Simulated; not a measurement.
Fractional charge and spin in the 6p shell of lawrencium: the spin-up occupation runs from 2 to 3 and the spin-down occupation from 2 to 3; the fullest corner is Lr+, [Hg] 5f14 7s2 6p(up 3, down 3). Calculated with a radial shooting solver on a logarithmic mesh with Libxc functionals: scalar-relativistic Kohn-Sham, r2SCAN, spin-polarised, spherical densities, finite nucleus; meta-GGA in the generalised Kohn-Sham scheme; Fermi nuclear charge, rms radius of each element as measured or else 0.836 A^(1/3) + 0.57 fm. Energy (eV) above the fullest corner. The planes named below are the two flat planes that join the four corners, with an edge along up + down = one added electron.

down \ up,2,2.25,2.5,2.75,3
2,102.307,86.675,71.830,57.764,44.470
2.25,86.675,71.915,57.930,44.713,32.255
2.5,71.830,57.930,44.794,32.413,20.779
2.75,57.764,44.713,32.413,20.856,10.031
3,44.470,32.255,20.779,10.031,0.000

Corners above the fullest one (they belong to Lr2+ and the next ion): (up 3, down 2) 44.470 eV, (up 2, down 3) 44.470 eV, (up 2, down 2) 102.31 eV. With half an added electron in each spin the energy lies 0.324 eV from the planes, and with half an added electron in spin up alone -1.558 eV. The planes are only a guide here: the flat-plane condition holds for ground states with one frontier orbital, while this shell lies below other occupied shells, so the corners above the fullest one are inner-hole states and not the ground states of those ions.

Run times: 15 timed runs behind this took 0.4 to 0.45 s of wall time each (median 0.42 s), on one thread (processor not recorded).
